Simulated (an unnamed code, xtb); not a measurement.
One start, two levels: H8Si4 (intended: SMILES [SiH2]1[SiH2][SiH2][SiH2]1), unrefined distance-geometry conformer 2.

```xyz
12

Si     1.1507    -0.0357     1.0435
Si    -0.1114     1.5551     0.0669
Si    -0.6560    -0.0485    -1.4092
Si    -0.4085    -1.4768     0.3056
H      1.2321     0.0733     2.4942
H      2.4234    -0.1680     0.3341
H      0.6502     2.6465    -0.5204
H     -1.2400     1.9420     0.9192
H     -2.0030     0.0412    -1.9390
H      0.4258    -0.2498    -2.3695
H      0.1136    -2.7666    -0.1181
H     -1.5769    -1.5126     1.1926
```
Charge 0, spin multiplicity 1.

With GFN2-xTB (xtb) the first stationary point (minimum) lies 19.8 kcal/mol below the start; the intended bonds are there; point group D4h.

### Question
What does PBE0/def2-TZVP, restricted in the unnamed code give from the same start?

### Answer
The same connectivity: the first stationary point (minimum) lies 13.0 kcal/mol below the start; the intended bonds are there; point group D2d.
Distances (Å): Si1–Si2 2.353, Si1–Si4 2.353, Si1–H5 1.488, Si1–H6 1.490, Si2–Si3 2.353, Si2–H7 1.488, Si2–H8 1.490, Si3–Si4 2.353, Si3–H9 1.488, Si3–H10 1.490, Si4–H11 1.488, Si4–H12 1.490; angles (°): Si2–Si1–Si4 86.8, Si2–Si1–H5 120.0, Si2–Si1–H6 109.5, Si4–Si1–H5 120.0, Si4–Si1–H6 109.5, H5–Si1–H6 109.2, Si1–Si2–Si3 86.8, Si1–Si2–H7 120.0, Si1–Si2–H8 109.5, Si3–Si2–H7 120.0, Si3–Si2–H8 109.5, H7–Si2–H8 109.2, Si2–Si3–Si4 86.8, Si2–Si3–H9 120.1 (the first ones only).  Bonds are judged by distance (1.2 times the sum of covalent radii, 1.32 for bridging hydrogen, 1.5 where pieces are held stiffly; atoms across a flat four-ring of two O, N, S or halogen bridges, and doubly bridged s-block atoms, are not joined).
